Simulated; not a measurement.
The rutherfordium ion Rf4+, configuration [Rn] 5f14 (the NIST ground configuration).

Calculated with a radial shooting solver on a logarithmic mesh with Libxc functionals: Dirac Kohn-Sham, exchange-only B88, spin-unpolarised, spherical densities, point nucleus.

Energy parts (eV):
part                   energy
total             -1055042.87
kinetic            1416181.52
electron-nucleus  -2836074.11
Hartree             381223.35
exchange            -16373.63

Orbitals (lengths in bohr, moments of r in powers of bohr; <r^-3> diverges for s and p1/2; r(max) is where P^2 peaks; r(90%) holds 90 % of the orbital's charge):
orbital  occ.  eigenvalue (eV)    r(max)  r(90%)       <r^4>  <r^-3>
1s1/2       2        -157834.7  0.006307  0.0211   9.752e-08       -
2s1/2       2        -30994.23   0.03963  0.0738  0.00001234       -
2p1/2       2        -29971.93   0.02710  0.0632   6.777e-06       -
2p3/2       4        -22759.78   0.03777  0.0792  0.00001646   55710
3s1/2       2        -8143.015    0.1130   0.180   0.0004408       -
3p1/2       2        -7684.618    0.1038   0.172   0.0003657       -
3p3/2       4        -5969.889    0.1247   0.202   0.0006948   14600
3d3/2       4        -5293.015   0.09487   0.179   0.0004255    2631
3d5/2       6        -4975.566    0.1002   0.187   0.0005051    1864
4s1/2       2        -2245.371    0.2504   0.374    0.008468       -
4p1/2       2        -2032.949    0.2456   0.374    0.008380       -
4p3/2       4        -1559.305    0.2846   0.429     0.01470    4120
4d3/2       4        -1237.846    0.2708   0.429     0.01439   715.4
4d5/2       6        -1156.193    0.2813   0.444     0.01660   490.4
4f5/2       6        -732.6488    0.2329   0.433     0.01470   129.6
4f7/2       8        -709.4489    0.2374   0.440     0.01573   119.0
5s1/2       2        -560.0878    0.5054   0.740      0.1325       -
5p1/2       2        -470.8122    0.5143   0.765      0.1510       -
5p3/2       4        -343.7702    0.5905   0.884      0.2689    1096
5d3/2       4        -216.6625    0.6197   0.976      0.3956   165.8
5d5/2       6        -198.1855    0.6428    1.02      0.4660   111.1
6s1/2       2        -114.2979     1.046    1.61       2.979       -
6p1/2       2         -86.5469     1.124    1.79       4.484       -
6p3/2       4         -65.4103     1.335    2.15       9.236   170.2
5f5/2       6         -55.9002    0.7354    1.44       1.959   17.64
5f7/2       8         -52.8923    0.7511    1.49       2.236   15.70

The highest occupied level is 5f7/2 at -52.892 eV. For comparison, the ionisation energy in NIST's Atomic Spectra Database is 64 eV (theoretical). In exact Kohn-Sham theory the highest level is minus the ionisation energy, but local and semilocal functionals leave it too shallow, through self-interaction and a potential that decays too fast; potentials with the right tail come closer.

Run time: the calculation behind this needed 0.2 s of wall time on one thread (processor not recorded).
